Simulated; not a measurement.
Results at the PBE0-D4/def2-TZVP geometry: HOMO–LUMO gap (PBE0/def2-TZVPP) 6.22 eV; size of the dipole moment (ωB97M-V/def2-TZVPP) 1.24 D; HOMO–LUMO gap (B3LYP/def2-TZVPP) 5.85 eV.

Each molecule was computed in one conformer, which needn't be the lowest.

**Question.** Which molecule gave them?
A. `B/C=C/B`
B. `BC(B)=C`
C. `C[Si](F)(Cl)[O][AlH2]`
D. `BBC=C`

**Answer.** D. The others give `BC(B)=C`: 6.01, 1.62, 5.63; `B/C=C/B`: 5.48, 0.12, 5.07; `C[Si](F)(Cl)[O][AlH2]`: 7.24, 1.96, 6.82.

B3LYP here is the variant with VWN-RPA as its local correlation; programs differ in this.

Wall-clock times of runs on species here: PBE0-D4/def2-TZVP vibrational analysis (3 runs), 78 s to 2 min each. They ran on 2 threads of AMD EPYC 9B14 or Arm Neoverse V1. Shared hosts; development build.
